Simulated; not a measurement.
Reaction (substitution at a C–Si bond): `BCN[SiH2]C` + `[OH][Ga]([Cl])[Cl]` → `C[O][Ga]([Cl])[Cl]` + `BCN[SiH3]`

Calculated with an electronic-structure code (gas phase, PBE0-D4/def2-TZVP geometries, no zero-point term in ΔE). CCSD(T)/CBS is the MP2 limit (def2-TZVPP, def2-QZVPP) plus CCSD(T) − MP2 in def2-TZVPP, frozen cores. Functionals use def2-TZVPP. B3LYP here is the variant with VWN-RPA as its local correlation; programs differ in this. For Ga outer-core shells are correlated without core-valence functions, which leaves a few kJ/mol of doubt a bond. Scalar relativity is left out up to krypton. Each species was taken in one conformer, which may not be the lowest.

`BCN[SiH2]C`:

Z-matrix (Å, degrees):
```
C
N 1 1.443
B 1 1.544 2 118.3
H 1 1.113 2 112.7 3 -119.6
H 1 1.103 2 111.5 3 125.7
Si 2 1.719 1 124.4 3 171.9
H 2 1.006 1 113.9 3 11.4
H 3 1.200 1 121.8 2 -6.1
H 3 1.197 1 118.7 2 176.0
C 6 1.867 2 111.8 1 62.9
H 6 1.497 2 112.1 1 -57.5
H 6 1.488 2 106.0 1 -175.7
H 10 1.092 6 111.1 2 60.2
H 10 1.093 6 110.4 2 -179.4
H 10 1.093 6 111.1 2 -60.3
```

`[OH][Ga]([Cl])[Cl]`:

```xyz
5

O     0.207   -0.839   -1.119
Ga    0.160    0.251    0.268
Cl    1.949    1.176    0.893
Cl   -1.664    0.625    1.289
H    -0.653   -1.213   -1.331
```

`C[O][Ga]([Cl])[Cl]`:

```xyz
8

C    -0.854   -0.198   -0.979
O     0.493    0.085   -0.665
Ga    1.094    0.246    0.979
Cl   -0.223    0.022    2.631
Cl    3.140    0.668    1.276
H    -1.251    0.602   -1.610
H    -0.905   -1.137   -1.537
H    -1.493   -0.288   -0.094
```

`BCN[SiH3]`:

```xyz
12

B    -0.987   -1.198    1.560
C    -0.665   -0.066    0.559
N     0.555   -0.158   -0.205
Si    1.042    0.967   -1.402
H    -1.962   -1.099    2.245
H    -0.305   -2.181    1.642
H    -0.727    0.891    1.104
H    -1.572   -0.036   -0.085
H     1.021   -1.047   -0.140
H     2.368    0.527   -1.907
H     0.091    1.064   -2.550
H     1.139    2.336   -0.822
```

| level | ΔE (kJ/mol) |
| --- | --- |
| B3LYP-D4 | 97.7 |
| ωB97M-V | 105.7 |
| B3LYP | 96.8 |
| HF/CBS(def2) | 90.1 |

Q: What does CCSD(T)/CBS give? (Best estimate.)

A: Computed: +105.9 kJ/mol. The listed levels differ from it by -8.2, -0.2, -9.1, -15.8 kJ/mol.

Largest T1 diagnostic among the species: 0.013.

In def2-TZVPP, CCSD(T) changes the Hartree–Fock value by +12.2 kJ/mol (the triples alone add +0.7 kJ/mol) and MP2 changes it by +19.0 kJ/mol.

CCSD(T)/CBS has its own doubt, a few kJ/mol and more with outer-core shells, so smaller differences from it don't rank the levels.

Wall-clock times of runs on species here (5 to 15 atoms): PBE0-D4/def2-TZVPP single point (4 runs), 2.4 to 6 s each; B3LYP-D4/def2-TZVPP single point (4 runs), 3.6 to 9.5 s each; wB97M-V/def2-TZVPP single point (4 runs), 8 to 22 s each; MP2/def2-QZVPP single point (4 runs), 21 to 36 s each; CCSD(T)/def2-TZVPP single point (4 runs), 1.9 to 18 min each; PBE0-D4/def2-TZVP vibrational analysis (3 runs), 1.8 to 2.8 min each. They ran on 2 to 4 threads of various Arm Neoverse and Intel Xeon processors (where recorded). Some hosts were shared, and the program was a development build.
